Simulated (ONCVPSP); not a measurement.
**Pseudopotential generation for tin (Sn): ONCV, PBE, scalar-relativistic.**

```
Element                 : tin (Sn)
Generator               : ONCVPSP 4.0.1
Type                    : optimised norm-conserving Vanderbilt (ONCV)
Functional              : PBE
Relativity              : scalar-relativistic
Frozen core             : [Kr]
Valence charge          : 14
Reference configuration : 4d10 5s2 5p2
Partial waves           : 5s: rc 1.50 bohr, ncon 4, nbas 8, qcut 5.5 1/bohr, 1 projector; 5p: rc 2.20 bohr, ncon 4, nbas 8, qcut 4.3 1/bohr, 1 projector; 4d: rc 1.00 bohr, ncon 4, nbas 7, qcut 10.2 1/bohr, 2 projectors, debl 1 Ha
Local potential         : polynomial inside 0.75 bohr (lpopt 5, dvloc0 0 Ha)
Core correction         : Teter function, fcfact 4.25, rcfact 1.75
```

All-electron outer shells of the reference configuration (PBE, scalar-relativistic, ld1.x):

```tsv
shell	level (eV)	outermost node (bohr)	outermost maximum (bohr)
4s	-133.93	0.40	0.74
4p	-89.70	0.41	0.79
4d	-25.84	0.39	0.88
5s	-10.55	0.98	2.01
5p	-3.69	1.09	2.55
```

Task: Is a potential produced?

Result: No. ONCVPSP 4.0.1 stopped with "optimize: ERROR ps0norm > uunorm, code will stop": the continuity conditions at rc already need more norm inside rc than the all-electron wave has, so norm conservation cannot be met. It happened in the s channel.

Cost: the ONCVPSP run behind this lasted 0.24 s of wall time on one thread (processor not recorded).
